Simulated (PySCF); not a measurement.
## Pu⁷⁸⁺: ionisation energy

Pu⁷⁸⁺ [Ne] 3s2 3p4 (3P) → Pu⁷⁹⁺ [Ne] 3s2 3p3 (4S), as a difference of total energies. All numbers are calculated (PySCF 2.14, scalar relativity by spin-free X2C-1e, in an even-tempered Gaussian basis (16 s from 27 bohr⁻², ratio 2.5; 13 p from 35 bohr⁻², ratio 2.5; 4 d from 140 bohr⁻², ratio 2.7; 4 f from 210 bohr⁻², ratio 2.7)). Correlated levels: outer shells: 1s2 frozen; virtual orbitals above 40 to 60 times the deepest correlated orbital energy dropped. The calculations carry no spin-orbit coupling.

| method | ionisation energy (eV) |
| --- | --- |
| UHF | 10887.6 |
| LDA | 10889.6 |
| PBE | 10892.2 |
| PBE0 | 10891.6 |
| r2SCAN | 10891.5 |
| r2SCANh | 10891.3 |
| M06-2X | 10893.2 |
| MP2 (outer shells) | 10889.0 |
| SCS-MP2 (outer shells) | 10889.0 |

Spin-orbit coupling is strong in these open shells (close to jj coupling). The scalar numbers leave it out and a first-order estimate fails, so it can dominate the gap to the real levels.

The ground level that NIST lists for one species does not belong to the high-spin term computed here, so part of any gap is the choice of state.

Breit and QED terms and the two-electron picture change are absent.

For comparison: 10570 ± 120 eV (theoretical estimate listed by NIST; NIST Atomic Spectra Database, ionization energies).
